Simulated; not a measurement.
`[CH2][SiH2]OC`• → 2 C• + 7 H• + O• + Si•  (atomization)

Computed with an electronic-structure code on PBE0-D4/def2-TZVP structures; ΔE is electronic, products minus reactants. CCSD(T)/CBS adds triple-zeta CCSD(T) − MP2 to the extrapolated MP2 energy (def2 sets, frozen cores). This one scheme is used for every species, atoms too. For atomizations the MP2-based limit and the directly extrapolated one differ by several kJ/mol either way, and by 10 to 25 for some Ge, Se and Sn compounds, so smaller differences from it don't rank the levels. DFT in def2-TZVPP. Open shells (•) are unrestricted, without spin–orbit coupling. Spin–orbit coupling would lower the free atoms: a little for C, O, Si. One conformer a species, not always the lowest.

```
         species  PBE-QIDH energy (Eh)
`[CH2][SiH2]OC`•            -444.77259
              C•             -37.80052
              H•              -0.50179
              O•             -75.01037
             Si•            -289.15959
```

Q: Work out ΔE.

A: ΔE = 7 × (-0.50179) + 2 × (-37.80052) + (-75.01037) + (-289.15959) − (-444.77259) = 1.48906 Eh = +934.4 kcal/mol. CCSD(T)/CBS gives +942.0 kcal/mol.

Largest T1 diagnostic among the species: 0.012.

At CCSD(T), def2-SVP lies −54.1 kcal/mol from the extrapolated value and def2-TZVPP −23.0 kcal/mol: correlation converges slowly with the basis, and small sets miss more of it in the bonded molecule than in its fragments. From BLYP to BHLYP (50 % exact exchange), in def2-TZVPP and without D4, ΔE moves by −10.7 kcal/mol: exact exchange takes away binding that semilocal exchange gives to molecules.

Wall times of runs on species here (11 atoms): PBE0-D4/def2-TZVPP single point, 1.9 s; CCSD(T)/def2-SVP single point, 4.2 s; PBE0-D4/def2-TZVP relaxation, 10 s; PBE0-D4/def2-TZVP vibrational analysis, 61 s; CCSD(T)/def2-TZVPP single point, 3.3 min. They ran on 4 threads of Intel Xeon 6985P-C. The hosts were shared with other jobs. The program was a development build.
